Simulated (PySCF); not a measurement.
Geometry (Å), X unknown:
```tsv
atom	x	y	z
X1	0.08	0.07	-0.15
S2	0.04	0.03	2.37
H3	-0.93	-0.90	2.54
C4	0.13	0.11	-2.08
O5	0.15	0.13	-3.22
C6	2.06	0.07	0.04
O7	3.19	0.06	0.19
C8	-1.91	0.06	-0.04
O9	-3.04	0.05	0.07
C10	0.06	2.05	0.04
O11	0.04	3.18	0.19
C12	0.09	-1.92	-0.03
O13	0.09	-3.05	0.09
```

Total charge 0, multiplicity 1, PBE0-D3(BJ)/def2-SVP geometry.

GIAO shieldings of the other atoms, PBE0, x2c-TZVPall-2c with free s on X and pcSseg-1 elsewhere, two-component X2C with screened spin–orbit coupling, gas phase (PySCF).

| atoms | spin-free (ppm) | with spin–orbit (ppm) |
| --- | --- | --- |
| O5 | -78.3 | -77.7 |
| O7/O9/O11/O13 | -95.4 | -94.2 |
| C4 | -30.1 | -21.1 |
| C6/C8/C10/C12 | -32.3 | -24.1 |
| H3 | 33.74 | 34.31 |

The difference holds spin–orbit coupling.

Q: What is X, and roughly what is its own shielding with spin–orbit coupling?

A: X is technetium (Tc); σ = 1052 ppm at X1. The compound is Tc(SH)(CO)5 ([O+]#[C-]->[Tc]([SH])(<-[C-]#[O+])(<-[C-]#[O+])(<-[C-]#[O+])<-[C-]#[O+], C5HO5STc).

Timing: of two timed runs behind this (inputs of 13 atoms), the shorter took 2.7 min of wall time and the longer 8.6 min, on one thread of AMD EPYC 7R43. The hosts were shared, so the times are rough.
